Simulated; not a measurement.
Question: Excited configurations of Bh I: one electron is placed in a higher orbital outside [Rn] 5f14 6d4 7s2. The ground configuration is [Rn] 5f14 6d5 7s2. Calculated with a radial shooting solver on a logarithmic mesh with Libxc functionals: scalar-relativistic Kohn-Sham, PBEsol, spin-polarised, spherical densities, finite nucleus; open shells are filled with parallel spins first (spin-orbit coupling, left out, can overturn this in heavy ions); Fermi nuclear charge, rms radius 5.97 fm (estimated from 0.836 A^(1/3) + 0.57 fm). Excitation = E - E(ground); binding = E(ion) - E, where the ion is the core of charge +1; n* = 1/sqrt(2 binding) in atomic units, and the quantum defect is n - n*.

outer orbital  excitation (eV)  binding (eV)     n*  quantum defect  eigenvalue (eV)  <r> (bohr)
6f                       8.580         0.952  3.781           2.219           -0.463       16.67
7d                       7.905         1.626  2.893           4.107           -0.786       10.24
7f                       8.867         0.664  4.527           2.473           -0.390       28.21

Estimate the row for 7p.

Answer: excitation (eV) 4.634; binding (eV) 4.898; n* 1.667; quantum defect 5.333; eigenvalue (eV) -2.537; <r> (bohr) 4.270. The Delta-SCF ionisation energy is 9.531 eV (NIST Atomic Spectra Database: 7.7 eV, semi-empirical). Self-interaction in the functional shifts the binding energies and quantum defects, so they are the method's values and not measured ones. Open shells are spherical and high-spin; term and fine-structure splittings are not resolved. Spin-orbit splitting is averaged out at the scalar-relativistic level.

Timing: 6 timed runs behind this took 0.39 to 0.67 s of wall time each (median 0.42 s), on one thread (processor not recorded).
